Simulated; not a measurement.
Results of a calculation; reference values are marked as such.
Ionisation ladder of caesium, from Cs XLV to Cs LV. Each ion is in the ground configuration listed by NIST, and IE = E(next ion) - E(this ion), with E = 0 for the bare nucleus. Code: a radial shooting solver on a logarithmic mesh with Libxc functionals. Model: scalar-relativistic Kohn-Sham, BLYP, spin-polarised, spherical densities, finite nucleus; open shells are filled with parallel spins first (spin-orbit coupling, left out, can overturn this in heavy ions); Fermi nuclear charge, rms radius 4.8041 fm.

| species | configuration | IE, Delta-SCF (eV) | <r> HOMO (bohr) | IE, NIST (eV) | kind | error (eV) |
|---|---|---|---|---|---|---|
| Cs XLV | [Ne] 3s1 | 3495.3 | 0.264 | 3485 | theory | +10.3 |
| Cs XLVI | [Ne] | 8112.8 | 0.0960 | 7989 | theory | +123.8 |
| Cs XLVII | [He] 2s2 2p5 | 8344.6 | 0.0952 | 8224 | theory | +120.6 |
| Cs XLVIII | [He] 2s2 2p4 | 8572.9 | 0.0945 | 8484 | theory | +88.9 |
| Cs XLIX | [He] 2s2 2p3 | 8883.9 | 0.0935 | 8726 | theory | +157.9 |
| Cs L | [He] 2s2 2p2 | 9125.2 | 0.0928 | 9350 | theory | -224.8 |
| Cs LI | [He] 2s2 2p1 | 9362.3 | 0.0922 | 9629 | theory | -266.7 |
| Cs LII | [He] 2s2 | 9993.8 | 0.106 | 9974 | theory | +19.8 |
| Cs LIII | [He] 2s1 | 10227.3 | 0.106 | 10208.8 | theory | +18.5 |
| Cs LIV | [He] | 41966 | 0.0260 | 41861.1 | theory | +105.4 |
| Cs LV | 1s1 | 42958 | 0.0258 | 42913.1 | theory | +45.4 |

Reference values: NIST Atomic Spectra Database (exp. = measured, semi-emp. = semi-empirical, theory = theoretical value adopted there). The ionisation energy per charge of the ion left behind rises most, in proportion, at Cs LIV ([He]), from 192.97 to 777.16 eV. Open shells are spherical and high-spin; term and fine-structure splittings are not resolved. Spin-orbit splitting is averaged out at the scalar-relativistic level.

Run times: 11 timed runs behind this needed 0.03 to 0.1 s of wall time each (median 0.08 s), on one thread (processor not recorded).
